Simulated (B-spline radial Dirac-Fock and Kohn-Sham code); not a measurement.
## K-line shifts caused by a second vacancy in Ra⁵³⁺

System: the Ra⁵³⁺ ion, configuration [Ar] 3d10 4s2 4p5.

Input file task.json (cfg lists n, l and occupation; rrms is the nuclear radius in fm):

```json
{"items": [{
  "Z": 88,
  "q": 53,
  "cfg": [[1, 0, 2], [2, 0, 2], [2, 1, 6], [3, 0, 2], [3, 1, 6], [3, 2, 10], [4, 0, 2], [4, 1, 5]],
  "A": 226,
  "rrms": 5.7211,
  "do": ["binding", "quiet", "double"]
}]}
```

Command: `python xray_run.py task.json out`

Calculated with an atomic code on a B-spline grid, using ΔSCF Dirac-Fock with Breit, self-energy and vacuum polarisation, finite nucleus, configuration average. Each two-hole energy is an average over J within one jj subconfiguration, not an observable level; in light atoms, where LS coupling holds, the j-resolved values are not observed lines, and for a K spectator the Kα1 hypersatellite is nearly forbidden. Correlation energy is missing from these numbers.

Lines without a spectator: Kα2 (K-L2) 85440.5 eV, Kβ3 (K-M2) 99564.3 eV. Shifts in eV with one spectator hole (a dash: not computed, or left out as unreliable):

```
spectator hole      Kα2      Kβ3
        K (1s)  +1296.9  +1698.1
    L2 (2p1/2)   +180.1        –
    M2 (3p1/2)        –    +84.5
    M4 (3d3/2)    +6.87        –
    M5 (3d5/2)    +0.30        –
```
